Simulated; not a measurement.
Question: The mean radii <r> (bohr) of the occupied orbitals of an atom or ion are listed with their occupations. All-electron calculation, Dirac Kohn-Sham, PBE, spin-unpolarised, spherical densities, point nucleus. Program: a radial shooting solver on a logarithmic mesh with Libxc functionals.

orbital  occ.      <r>
1s1/2       2  0.01157
2s1/2       2  0.04770
2p1/2       2  0.03802
2p3/2       4  0.04974
3s1/2       2   0.1251
3p1/2       2   0.1168
3p3/2       4   0.1377
3d3/2       4   0.1180
3d5/2       6   0.1240
4s1/2       2   0.2695
4p1/2       2   0.2665
4p3/2       4   0.3060
4d3/2       4   0.2991
4d5/2       6   0.3103
4f5/2       6   0.2920
4f7/2       8   0.2973
5s1/2       2   0.5449
5p1/2       2   0.5604
5p3/2       4   0.6421
5d3/2       4   0.6965
5d5/2       6   0.7234
6s1/2       2    1.168
6p1/2       2    1.277
6p3/2       4    1.507
5f5/2       6   0.9440
5f7/2       5   0.9681
7s1/2       2    2.681

Name the element and its charge. Open shells, if any, fill j = l - 1/2 first.

Answer: Z = 102, nobelium, charge +3: No3+ in [Rn] 5f11 7s2. The 1s radius gives Z: for a bare nucleus <r> = (2 gamma + 1)/(2Z) with gamma = sqrt(1 - (Z/c)^2), 0.01145 bohr for Z = 102, and screening makes it slightly larger (0.01157 here). The occupations add up to 99, and the charge is Z minus that.

The calculation behind this took 0.26 s of wall time on one thread (processor not recorded).
